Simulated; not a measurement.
Input (SVWN5/def2-TZVP):

Input:
```yaml
crystal:
  periodic: [false, false, false]
  atoms:
    - {symbol: N, position_ang: [-1.06616376, 0.26085306, 0.21523175]}
    - {symbol: C, position_ang: [0.14270879, -0.03491586, -0.02880933]}
    - {symbol: O, position_ang: [1.21557910, -0.29740978, -0.24539496]}
    - {symbol: H, position_ang: [-1.63611033, -0.34254441, 0.80947549]}
    - {symbol: H, position_ang: [-1.48162886, 1.10534638, -0.18008208]}
basis:
  gaussian:
    orbitals: def2-TZVP
hamiltonian:
  xc: {name: SVWN5}
total_charge: 1
relax: {f_tol: 0.003, max_steps: 100}
```

Output:

```
Functional definition: SVWN5
integrals: 0.02 GiB planned
574 factors; their error is unknown
mean field: 0.21 GiB planned
mean field evaluation 1: about -4549.2404 eV, gradient 9.6e1 eV
mean field evaluation 2: about -4521.7019 eV, gradient 1.5e2 eV
mean field evaluation 4: about -4563.3122 eV, gradient 1.5e1 eV
mean field evaluation 8: about -4563.7386 eV, gradient 1.3e-1 eV
mean field evaluation 16: about -4563.7303 eV, gradient 9.1e-5 eV
mean field -4563.73031180 eV, -167.7139955512 hartree, gradient 3.0e-6 eV, S^2 0.000000; 0 other end points of the search recorded, 0 dependent functions left out
the calculation of the forces begins
reference -4563.73033108 eV, -167.7139962597 hartree; 11, 11 occupied and 94, 94 virtual orbitals, 574 factors
relax step   1: F+E_penalty+E_count = -4563.73031180 eV  Δ(F+E_penalty+E_count) = +0.000e0 eV  max|allowed force component| = 9.215e-1 eV/Å  Δτ_max = 0.0000 Å  (28 SCF iters, accepted)
these checks for a lower state are left out or cut short: starts, cluster_reference, orbital_swaps, neighbouring_geometries, increment
integrals: 0.02 GiB planned
574 factors; their error is unknown
mean field: 0.21 GiB planned
mean field -4563.73855595 eV, -167.7142985181 hartree, gradient 1.1e-5 eV, S^2 0.000000; 0 other end points of the search recorded, 0 dependent functions left out
the calculation of the forces begins
reference -4563.73857532 eV, -167.7142992300 hartree; 11, 11 occupied and 94, 94 virtual orbitals, 574 factors
relax step   2: F+E_penalty+E_count = -4563.73855595 eV  Δ(F+E_penalty+E_count) = -8.244e-3 eV  max|allowed force component| = 2.905e-1 eV/Å  Δτ_max = 0.0076 Å  (32 SCF iters, accepted)
these checks for a lower state are left out or cut short: starts, cluster_reference, orbital_swaps, neighbouring_geometries, increment
integrals: 0.02 GiB planned
574 factors; their error is unknown
mean field: 0.21 GiB planned
mean field evaluation 32: about -4563.7393 eV, gradient 4.0e-3 eV
mean field -4563.73931151 eV, -167.7143262845 hartree, gradient 1.1e-5 eV, S^2 0.000000; 0 other end points of the search recorded, 0 dependent functions left out
the calculation of the forces begins
reference -4563.73933092 eV, -167.7143269977 hartree; 11, 11 occupied and 94, 94 virtual orbitals, 574 factors
relax step   3: F+E_penalty+E_count = -4563.73931151 eV  Δ(F+E_penalty+E_count) = -7.556e-4 eV  max|allowed force component| = 2.956e-2 eV/Å  Δτ_max = 0.0029 Å  (32 SCF iters, accepted)
these checks for a lower state are left out or cut short: starts, cluster_reference, orbital_swaps, neighbouring_geometries, increment
integrals: 0.02 GiB planned
574 factors; their error is unknown
mean field: 0.22 GiB planned
mean field -4563.73934071 eV, -167.7143273576 hartree, gradient 1.1e-5 eV, S^2 0.000000; 0 other end points of the search recorded, 0 dependent functions left out
the calculation of the forces begins
reference -4563.73936012 eV, -167.7143280709 hartree; 11, 11 occupied and 94, 94 virtual orbitals, 574 factors
relax step   4: F+E_penalty+E_count = -4563.73934071 eV  Δ(F+E_penalty+E_count) = -2.920e-5 eV  max|allowed force component| = 1.580e-2 eV/Å  Δτ_max = 0.0007 Å  (33 SCF iters, accepted)
these checks for a lower state are left out or cut short: starts, cluster_reference, orbital_swaps, neighbouring_geometries, increment
integrals: 0.02 GiB planned
574 factors; their error is unknown
mean field: 0.22 GiB planned
mean field -4563.73935843 eV, -167.7143280085 hartree, gradient 1.1e-5 eV, S^2 0.000000; 0 other end points of the search recorded, 0 dependent functions left out
the calculation of the forces begins
reference -4563.73937784 eV, -167.7143287219 hartree; 11, 11 occupied and 94, 94 virtual orbitals, 574 factors
relax step   5: F+E_penalty+E_count = -4563.73935843 eV  Δ(F+E_penalty+E_count) = -1.771e-5 eV  max|allowed force component| = 1.596e-2 eV/Å  Δτ_max = 0.0012 Å  (34 SCF iters, accepted)
these checks for a lower state are left out or cut short: starts, cluster_reference, orbital_swaps, neighbouring_geometries, increment
integrals: 0.02 GiB planned
574 factors; their error is unknown
mean field: 0.22 GiB planned
mean field -4563.73936022 eV, -167.7143280746 hartree, gradient 1.1e-5 eV, S^2 0.000000; 0 other end points of the search recorded, 0 dependent functions left out
the calculation of the forces begins
reference -4563.73937964 eV, -167.7143287879 hartree; 11, 11 occupied and 94, 94 virtual orbitals, 574 factors
relax step   6: F+E_penalty+E_count = -4563.73936022 eV  Δ(F+E_penalty+E_count) = -1.798e-6 eV  max|allowed force component| = 5.497e-3 eV/Å  Δτ_max = 0.0002 Å  (33 SCF iters, accepted)
these checks for a lower state are left out or cut short: starts, cluster_reference, orbital_swaps, neighbouring_geometries, increment
integrals: 0.02 GiB planned
574 factors; their error is unknown
mean field: 0.21 GiB planned
mean field evaluation 64: about -4563.7394 eV, gradient 4.0e-3 eV
mean field -4563.73936041 eV, -167.7143280815 hartree, gradient 1.1e-5 eV, S^2 0.000000; 0 other end points of the search recorded, 0 dependent functions left out
the calculation of the forces begins
reference -4563.73937982 eV, -167.7143287949 hartree; 11, 11 occupied and 94, 94 virtual orbitals, 574 factors
relax step   7: F+E_penalty+E_count = -4563.73936041 eV  Δ(F+E_penalty+E_count) = -1.885e-7 eV  max|allowed force component| = 3.365e-5 eV/Å  Δτ_max = 0.0001 Å  (33 SCF iters, accepted)
integrals: 0.02 GiB planned
574 factors; their error is unknown
mean field: 0.21 GiB planned
mean field -4563.73936041 eV, -167.7143280815 hartree, gradient 1.1e-5 eV, S^2 0.000000; 1 other end points of the search recorded, 0 dependent functions left out
the calculation of the forces begins
reference -4563.73937982 eV, -167.7143287949 hartree; 11, 11 occupied and 94, 94 virtual orbitals, 574 factors
Total energy: -4563.73937982 eV, -167.7143287949 hartree
Atom 0 at    -1.061146     0.259625     0.214219 Å, force     0.000030    -0.000007    -0.000006 eV/Å
Atom 1 at     0.142262    -0.034807    -0.028719 Å, force     0.000025    -0.000006    -0.000005 eV/Å
Atom 2 at     1.220596    -0.298637    -0.246408 Å, force    -0.000034     0.000008     0.000007 eV/Å
Atom 3 at    -1.641651    -0.348366     0.815224 Å, force    -0.000011     0.000004     0.000001 eV/Å
Atom 4 at    -1.485677     1.113514    -0.183894 Å, force    -0.000011     0.000001     0.000003 eV/Å
Dipole moment:    -0.812106     0.198694     0.163944 e Å
```
